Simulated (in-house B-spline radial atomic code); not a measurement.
Successive ionisation energies of bohrium; each step leads to the configuration of the next row (after the last: [Ar] 3d10 4s2 4p3). Dirac energy differences include first-order Breit, QED and recoil terms. NIST's values go from ground level to ground level; the uncertainty of those that are theory runs from under 0.1 % in few-electron ions to several per cent in heavy many-electron ones. Computed with a B-spline radial code for spherical atoms: Dirac-Hartree-Fock, average of the configuration, finite nuclei.

For ions that NIST doesn't list, the configuration is carried over from the isoelectronic series.

| ion | configuration | ionisation energy (eV) | tabulated value (eV) | computed minus tabulated (eV) | highest orbital | largest mean radius (bohr) |
| --- | --- | --- | --- | --- | --- | --- |
| Bh58+ | [Kr] 4d10 4f3 | 3542.6 | - | - | 4f7/2 | 0.26631 |
| Bh59+ | [Kr] 4d10 4f2 | 3638.8 | - | - | 4f7/2 | 0.26519 |
| Bh60+ | [Kr] 4d10 4f1 | 3736.0 | - | - | 4f7/2 | 0.26408 |
| Bh61+ | [Kr] 4d10 | 4263.8 | 4216 | 48 | 4d5/2 | 0.26297 |
| Bh62+ | [Kr] 4d9 | 4353.4 | 4301 | 52 | 4d5/2 | 0.26203 |
| Bh63+ | [Kr] 4d8 | 4443.6 | 4390 | 54 | 4d5/2 | 0.26109 |
| Bh64+ | [Kr] 4d7 | 4534.5 | 4486 | 48 | 4d5/2 | 0.26016 |
| Bh65+ | [Kr] 4d6 | 4625.9 | 4580 | 46 | 4d5/2 | 0.25924 |
| Bh66+ | [Kr] 4d5 | 4718.0 | 4660 | 58 | 4d5/2 | 0.25832 |
| Bh67+ | [Kr] 4d4 | 4810.8 | 4890 | -79 | 4d5/2 | 0.2574 |
| Bh68+ | [Kr] 4d3 | 4904.2 | 4980 | -76 | 4d5/2 | 0.2565 |
| Bh69+ | [Kr] 4d2 | 4998.2 | 5080 | -82 | 4d5/2 | 0.25559 |
| Bh70+ | [Kr] 4d1 | 5092.8 | 5170 | -77 | 4d5/2 | 0.25469 |
| Bh71+ | [Ar] 3d10 4s2 4p6 | 5787.5 | 5550 | 237 | 4p3/2 | 0.2538 |
| Bh72+ | [Ar] 3d10 4s2 4p5 | 5882.3 | 5640 | 242 | 4p3/2 | 0.25274 |
| Bh73+ | [Ar] 3d10 4s2 4p4 | 5977.5 | 5740 | 238 | 4p3/2 | 0.25183 |

Where a p, d or f electron is removed, the computed value is a mean over both j, so it misses the tabulated one by a part of the spin-orbit splitting; averaging over terms and missing correlation add to the gap, relatively most at low charge.

Cost: 17 timed runs behind this needed 0.37 to 1.4 s of wall time each (median 0.67 s), on one thread (processor not recorded).
